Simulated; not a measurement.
Gas-phase electronic energies from the program, PBE0-D4/def2-TZVP geometries. CCSD(T)/CBS adds triple-zeta CCSD(T) − MP2 to the extrapolated MP2 energy (def2 sets, frozen cores). Functionals use def2-TZVPP. B3LYP here is the variant with VWN-RPA as its local correlation; programs differ in this. Elements past krypton have def2 core potentials. For Se, Te outer-core shells are correlated without core-valence functions, which leaves a few kJ/mol of doubt a bond. Scalar relativity is left out up to krypton. One conformer a species, not always the lowest. Close contacts that the SMILES don't draw, and that count in the energies: Se···B 2.35 Å in `CBC[SeH]`.

Reaction (formal exchange of groups at the Se–C bond): `CBC[SeH]` + `CC[TeH]` → `CC([SeH])[TeH]` + `CBC`

Question: Is it downhill or uphill in electronic energy at CCSD(T)/CBS, and by how much? (Best estimate.)

Answer: the program gave: Uphill: ΔE = +4.3 kcal/mol.

Question: What do these levels give: BLYP-D4, r2SCAN-D4, B3LYP-D4, r2SCANh-D4, r2SCAN0-D4, ωB97X-V, PBE-QIDH, revPBE, r2SCAN0, HF/def2-SVP, CCSD/def2-SVP, SCS-MP2/def2-QZVPP? (Estimate.)

Answer: the program gave: BLYP-D4 4.3, r2SCAN-D4 5.6, B3LYP-D4 4.1, r2SCANh-D4 5.6, r2SCAN0-D4 5.6, ωB97X-V 3.9, PBE-QIDH 5.6, revPBE 6.5, r2SCAN0 5.7, HF/def2-SVP 2.1, CCSD/def2-SVP 4.3, SCS-MP2/def2-QZVPP 3.7 kcal/mol.

Question: What do rigid-rotor, harmonic-oscillator terms from PBE0-D4/def2-TZVP frequencies (298.15 K, 1 bar) make of the CCSD(T)/CBS value? (Best estimate.)

Answer: Computed: ΔZPE = -1.7 kcal/mol, ΔH = +3.1 kcal/mol, ΔS = 8 J/(mol·K), ΔG = +2.6 kcal/mol.

Largest T1 diagnostic among the species: 0.010.

From BLYP to BHLYP (50 % exact exchange), in def2-TZVPP and without D4, ΔE moves by −0.8 kcal/mol. Leaving LDA and LC-ωPBE aside and taking each functional with its dispersion term where it has one, the values, not all of them listed here, spread over 3.4 kcal/mol, from BHLYP-D4 to revPBE-D4.

Wall-clock times of runs on species here (9 to 11 atoms): BLYP-D4/def2-TZVPP single point (4 runs), 1.9 to 4.2 s each; PBE0-D4/def2-TZVPP single point (4 runs), 2.6 to 8.5 s each; B3LYP-D4/def2-TZVPP single point (4 runs), 3.9 to 11 s each; CCSD(T)/def2-SVP single point (4 runs), 2.5 to 15 s each; MP2/def2-QZVPP single point (4 runs), 21 to 32 s each; CCSD(T)/def2-TZVPP single point (4 runs), 39 s to 5.9 min each. They ran on 2 to 4 threads of AMD EPYC 7R43 or Arm Neoverse V2 (where recorded). Some hosts were shared with other jobs. The program was a development build.
